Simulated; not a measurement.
Species: the osmium ion Os+. Configuration: [Xe] 4f14 5d5.5 6s1 5f0.5 (fractional occupations, a model configuration).

Calculated with a radial shooting solver on a logarithmic mesh with Libxc functionals: Dirac Kohn-Sham, PBE, spin-unpolarised, spherical densities, finite nucleus; open shells fill j = l - 1/2 first; Fermi nuclear charge, rms radius 5.4126 fm.

Energy parts (hartree):
| part | energy |
|---|---|
| total | -17278.0709 |
| kinetic | 19602.5691 |
| electron-nucleus | -43251.7634 |
| Hartree | 6711.5675 |
| exchange-correlation | -340.4440 |

Orbitals (lengths in bohr, moments of r in powers of bohr; r(max) is where P^2 peaks):
[
 {"orbital": "1s1/2", "occ.": "2", "eigenvalue (hartree)": "-2710.169", "r(max)": "0.01103", "<r>": "0.01774", "<r^4>": "5.127e-07", "<r^2>": "0.0004336"},
 {"orbital": "2s1/2", "occ.": "2", "eigenvalue (hartree)": "-472.0513", "r(max)": "0.06360", "<r>": "0.07427", "<r^4>": "0.00007587", "<r^2>": "0.006586"},
 {"orbital": "2p1/2", "occ.": "2", "eigenvalue (hartree)": "-452.0712", "r(max)": "0.04710", "<r>": "0.06130", "<r^4>": "0.00004544", "<r^2>": "0.004685"},
 {"orbital": "2p3/2", "occ.": "4", "eigenvalue (hartree)": "-395.8028", "r(max)": "0.05415", "<r>": "0.06950", "<r^4>": "0.00006780", "<r^2>": "0.005880"},
 {"orbital": "3s1/2", "occ.": "2", "eigenvalue (hartree)": "-110.1863", "r(max)": "0.1790", "<r>": "0.1934", "<r^4>": "0.002784", "<r^2>": "0.04290"},
 {"orbital": "3p1/2", "occ.": "2", "eigenvalue (hartree)": "-101.2249", "r(max)": "0.1674", "<r>": "0.1835", "<r^4>": "0.002445", "<r^2>": "0.03926"},
 {"orbital": "3p3/2", "occ.": "4", "eigenvalue (hartree)": "-88.95443", "r(max)": "0.1818", "<r>": "0.1986", "<r^4>": "0.003286", "<r^2>": "0.04577"},
 {"orbital": "3d3/2", "occ.": "4", "eigenvalue (hartree)": "-73.90688", "r(max)": "0.1421", "<r>": "0.1734", "<r^4>": "0.002210", "<r^2>": "0.03533"},
 {"orbital": "3d5/2", "occ.": "6", "eigenvalue (hartree)": "-71.24883", "r(max)": "0.1461", "<r>": "0.1781", "<r^4>": "0.002417", "<r^2>": "0.03711"},
 {"orbital": "4s1/2", "occ.": "2", "eigenvalue (hartree)": "-23.60159", "r(max)": "0.4053", "<r>": "0.4318", "<r^4>": "0.06435", "<r^2>": "0.2106"},
 {"orbital": "4p1/2", "occ.": "2", "eigenvalue (hartree)": "-19.83647", "r(max)": "0.4044", "<r>": "0.4357", "<r^4>": "0.06965", "<r^2>": "0.2163"},
 {"orbital": "4p3/2", "occ.": "4", "eigenvalue (hartree)": "-16.95447", "r(max)": "0.4344", "<r>": "0.4693", "<r^4>": "0.09338", "<r^2>": "0.2505"},
 {"orbital": "4d3/2", "occ.": "4", "eigenvalue (hartree)": "-10.76832", "r(max)": "0.4295", "<r>": "0.4825", "<r^4>": "0.1167", "<r^2>": "0.2697"},
 {"orbital": "4d5/2", "occ.": "6", "eigenvalue (hartree)": "-10.23446", "r(max)": "0.4389", "<r>": "0.4938", "<r^4>": "0.1278", "<r^2>": "0.2823"},
 {"orbital": "4f5/2", "occ.": "6", "eigenvalue (hartree)": "-2.40703", "r(max)": "0.4033", "<r>": "0.5525", "<r^4>": "0.3125", "<r^2>": "0.3765"},
 {"orbital": "4f7/2", "occ.": "8", "eigenvalue (hartree)": "-2.30393", "r(max)": "0.4081", "<r>": "0.5606", "<r^4>": "0.3335", "<r^2>": "0.3880"},
 {"orbital": "5s1/2", "occ.": "2", "eigenvalue (hartree)": "-3.79968", "r(max)": "0.9148", "<r>": "1.007", "<r^4>": "1.896", "<r^2>": "1.138"},
 {"orbital": "5p1/2", "occ.": "2", "eigenvalue (hartree)": "-2.63842", "r(max)": "0.9746", "<r>": "1.099", "<r^4>": "2.832", "<r^2>": "1.366"},
 {"orbital": "5p3/2", "occ.": "4", "eigenvalue (hartree)": "-2.18812", "r(max)": "1.056", "<r>": "1.198", "<r^4>": "4.034", "<r^2>": "1.625"},
 {"orbital": "5d3/2", "occ.": "4", "eigenvalue (hartree)": "-0.67814", "r(max)": "1.322", "<r>": "1.674", "<r^4>": "19.73", "<r^2>": "3.298"},
 {"orbital": "5d5/2", "occ.": "1.5", "eigenvalue (hartree)": "-0.63618", "r(max)": "1.362", "<r>": "1.733", "<r^4>": "22.82", "<r^2>": "3.538"},
 {"orbital": "5f5/2", "occ.": "0.5", "eigenvalue (hartree)": "-0.07524", "r(max)": "9.480", "<r>": "10.04", "<r^4>": "18320", "<r^2>": "112.3"},
 {"orbital": "5f7/2", "occ.": "0", "eigenvalue (hartree)": "-0.07523", "r(max)": "9.482", "<r>": "10.05", "<r^4>": "18330", "<r^2>": "112.3"},
 {"orbital": "6s1/2", "occ.": "1", "eigenvalue (hartree)": "-0.58302", "r(max)": "2.348", "<r>": "2.684", "<r^4>": "99.21", "<r^2>": "8.108"}
]

The highest occupied level is 5f5/2 at -2.047 eV. The electron density at the nucleus is 1.675e+06 e/bohr^3.

Cost: the run behind this took 0.27 s of wall time on one thread (processor not recorded).
